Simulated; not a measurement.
cis-[VBr2(ox)2]2- (VC₄Br₂O₈²⁻), relaxed as a doublet with UKS PBE-D4/def2-SVP, starting from the GFN2-xTB (ALPB water) geometry. Force threshold 0.03 eV/Å.

A multiply charged anion in the gas phase is held together partly by the finite basis. The highest occupied level of the charge -2 doublet lies above zero (up to 2.21 eV). The electron is either unbound and held by the finite basis, or the level is raised by self-interaction error.

Start:

Cartesian coordinates in Å:
```
Br -0.4593 -2.7864 2.0387
Br 0.5154 0.0924 3.4437
C -1.4781 -0.1350 -1.2432
C -2.0593 0.5904 0.0684
C 2.0554 -0.3974 -0.4597
C 1.4577 1.0784 -0.6791
O -0.5920 -0.9553 -0.9659
O -1.9398 0.1982 -2.3295
O -2.8259 1.5335 -0.0221
O -1.5773 0.0562 1.0928
O 1.5958 -0.8845 0.5982
O 2.8137 -0.8965 -1.2726
O 1.8981 1.7371 -1.6154
O 0.5834 1.3542 0.1542
V 0.0123 -0.5854 1.1916
```

(1) Estimate the energy that the relaxation releases and the steps that it takes.

(2) Does the start keep its bonding and symmetry?

(3) Predict the relaxed structure.

Answers

(1) 1.74 eV, in 10 steps; 37 s on 2 threads of AMD EPYC 7R13 on a shared host and a share (18 GiB) of an NVIDIA H100 80GB HBM3. No frequencies were taken in this run, so the end may be a saddle point.

(2) By distances, no bond broke or formed. The bond that changes most is O14–V15, from 2.27 to 1.99 Å (atoms count from 1). Point group C2 at the start, C2 at the end, both within 0.05 Å.

(3) 
| atom | x (Å) | y (Å) | z (Å) |
| --- | --- | --- | --- |
| Br1 | -0.825 | -2.650 | 1.742 |
| Br2 | 0.876 | 0.249 | 3.148 |
| C3 | -1.965 | -0.237 | -1.148 |
| C4 | -2.477 | 0.605 | 0.079 |
| C5 | 2.473 | -0.412 | -0.472 |
| C6 | 1.947 | 1.069 | -0.547 |
| O7 | -0.825 | -0.799 | -0.870 |
| O8 | -2.611 | -0.313 | -2.190 |
| O9 | -3.532 | 1.221 | 0.090 |
| O10 | -1.612 | 0.526 | 1.076 |
| O11 | 1.625 | -1.160 | 0.214 |
| O12 | 3.523 | -0.789 | -0.970 |
| O13 | 2.576 | 1.946 | -1.135 |
| O14 | 0.817 | 1.184 | 0.086 |
| V15 | 0.009 | -0.441 | 0.898 |
Bond lengths: 8 × C–O 1.22 to 1.32 Å; 4 × O–V 1.90 to 1.99 Å; 2 × Br–V 2.51 Å; 2 × C–C 1.57 Å.
